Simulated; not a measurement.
Harmonic frequencies (cm⁻¹) at PBE0-D4/def2-TZVP from the program: 58, 69, 170, 303, 372, 526, 581, 633, 747, 809, 839, 858, 868, 889, 929, 945, 983, 1197, 2147, 2155, 2183, 2246, 2256, 3616.

Each molecule was computed in one conformer, which needn't be the lowest.

Which molecule is it?
A. `C[SiH](F)[SiH2]F`
B. `O[SiH2][O][GeH3]`
C. `F[SiH2][NH][GeH3]`
D. `C[SiH2][SiH2]O`

C.

Wall-clock times of runs on species here: PBE0-D4/def2-TZVP vibrational analysis (4 runs), 85 s to 2.2 min each. They ran on 4 threads of various Arm Neoverse and Intel Xeon processors. Shared hosts; development build.
